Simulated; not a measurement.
B2BrFH4Si (`FBB([SiH3])Br`). Total charge 0; spin multiplicity 1.

Z-matrix (Å, degrees):
```
Si
B 1 2.016
H 1 1.486 2 112.3
H 1 1.492 2 107.0 3 -119.5
H 1 1.489 2 111.1 3 123.1
B 2 1.684 1 127.3 3 -163.8
Br 2 1.913 1 118.3 3 20.8
F 6 1.326 2 121.0 1 91.3
H 6 1.205 2 122.6 1 -89.0
```

Q: What are the harmonic wavenumbers in cm⁻¹ at PBE0-D4/def2-TZVP (finite differences of forces, unscaled)? (Best estimate.)

A: the program gave: 18, 65, 119, 141, 169, 322, 435, 545, 619, 728, 869, 902, 928, 939, 941, 1109, 1336, 2200, 2216, 2232, 2560.

Q: Is this a minimum?

A: Yes, all 21 modes are real.

Q: Give the ideal-gas thermochemistry at 298.15 K and 1 bar (rigid rotor, harmonic oscillator; point group C1, symmetry number 1).

A: Zero-point energy 116.0 kJ/mol; H(298) − E = 139.3 kJ/mol; entropy 391.4 J/(mol·K), of which translation 171.6, rotation 121.3, vibration 98.6; G(298) − E = 22.5 kJ/mol. Modes under 100 cm⁻¹ are hindered rotations or soft bends, so the harmonic entropy is rough.

Q: And at 400, 500, 600, 800 and 1000 K?

A: 
```
T (K)  H − E (kJ/mol)  S (J/mol/K)  G − E (kJ/mol)
  400           151.4        426.4           -19.1
  500           164.9        456.4           -63.3
  600           179.6        483.1          -110.3
  800           211.5        529.0          -211.7
 1000           246.1        567.5          -321.4
```

Wall times of runs on this molecule (9 atoms): PBE0-D4/def2-TZVP relaxation, 41 s; PBE0-D4/def2-TZVP vibrational analysis, 3 min. They ran on 4 threads (processor not recorded). The program was a development build.
